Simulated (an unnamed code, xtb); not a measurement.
One start relaxed at several levels (xtb for GFN2-xTB, else the unnamed code in def2-TZVPD; correlated levels with the program's default frozen cores; the unnamed code runs restricted): [SiH5]−, start shape: square pyramidal.

```xyz
6

Si    -0.0126    -0.0267    -0.0281
H      0.4368     0.9259     0.9745
H     -0.1811     0.8217    -1.1971
H     -1.4567     0.0203     0.1360
H     -0.0310    -1.2712     0.7239
H      1.2447    -0.4698    -0.6091
```
Charge -1, spin multiplicity 1.

The start has about C4v symmetry, which a relaxation tends to keep; saddle points are then followed down their imaginary modes, and whether a run stops on one can hang on numerical noise. Bonds are judged by distance (1.2 times the sum of covalent radii, 1.32 for bridging hydrogen, 1.5 where pieces are held stiffly; atoms across a flat four-ring of two O, N, S or halogen bridges, and doubly bridged s-block atoms, are not joined).

| level | first stationary point | lowering from it (kcal/mol) | final structure | point group | Si–H bonds (Å) | lowest mode (cm⁻¹) | rough cost (core-s, shared machine) |
|---|---|---|---|---|---|---|---|
| GFN2-xTB | first-order saddle, 376i cm⁻¹ | 2.0 | same bonds, trigonal bipyramidal | D3h | 1.491 to 1.642 | 473 | - |
| HF | first-order saddle, 494i cm⁻¹ | 3.3 | same bonds, trigonal bipyramidal | D3h | 1.518 to 1.623 | 605 | 30 |
| MP2 | first-order saddle, 426i cm⁻¹ | 2.6 | same bonds, trigonal bipyramidal | D3h | 1.523 to 1.612 | 547 | 50 |
| CCSD(T) | first-order saddle, 403i cm⁻¹ | 2.4 | same bonds, trigonal bipyramidal | D3h | 1.529 to 1.618 | 530 | 500 |
